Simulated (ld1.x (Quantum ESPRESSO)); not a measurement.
Pseudopotential generation for francium: PAW, PBEsol, scalar-relativistic.

| Item | Value |
| --- | --- |
| Element | Fr |
| Generator | ld1.x (Quantum ESPRESSO) 7.5 |
| Type | PAW |
| Functional | PBEsol |
| Relativity | scalar-relativistic |
| Frozen core | [Xe] 4f14 5d10 |
| Valence charge | 9 |
| Reference configuration | 6s2 6p6 7s1 7p0 |
| Partial waves | 6s (bound): rcut 2.25, rcutus 2.75 bohr; 7s (bound): rcut 2.25, rcutus 2.75 bohr; 6p (bound): rcut 3.70, rcutus 4.60 bohr; 7p (bound, empty): rcut 3.70, rcutus 4.60 bohr; 6d channel at 0.35 Ry: rcut 3.75, rcutus 4.15 bohr; 6d channel at 2.2 Ry: rcut 3.75, rcutus 4.15 bohr; 5f channel at 0.5 Ry: rcut 2.40, rcutus 3.18 bohr; 5f channel at 2.9 Ry: rcut 2.40, rcutus 3.18 bohr |
| Local potential | all-electron potential smoothed inside 2.90 bohr (lloc = -2) |
| Core correction | a·sin(br)/r model core, default radius (ld1.x builds one for every PAW set, though the input has nlcc=.false.) |
| Augmentation charge | BESSEL, radius 1.70 bohr |

Poles of the logarithmic derivatives, all-electron (AE) and pseudo (PS). s: poles at 0.4, 2.9 (AE) and 0.4, 2.7 (PS) Ry. p: poles at -0.9, 1.0, 3.7 (AE) and -0.9, -0.2, 0.5 (PS) Ry. d: poles at 0.3, 2.1 (AE) and 0.3, 2.1, 4.8 (PS) Ry. f: poles at 0.6, 1.8, 4.0 (AE) and 0.6, 1.8, 4.1 (PS) Ry. Test radius 5.03 bohr.

* Configuration tests: test run stopped at test 1 of 5 (negative rho)
* Lowest eigenvalue of the overlap operator: -4.81 (p channel); it is negative, so in a basis up to 400 Ry S is not positive definite and the file is unfit for use

The ghost test of this file was not conclusive. Its overlap operator is not positive definite in a basis up to 400 Ry (lowest eigenvalue p -4.81), so the file is unfit for use: the generalised eigenproblem breaks down once the basis is large enough, and its test numbers describe a broken file.

The run behind this took 2 s (wall time) on one thread (processor not recorded).
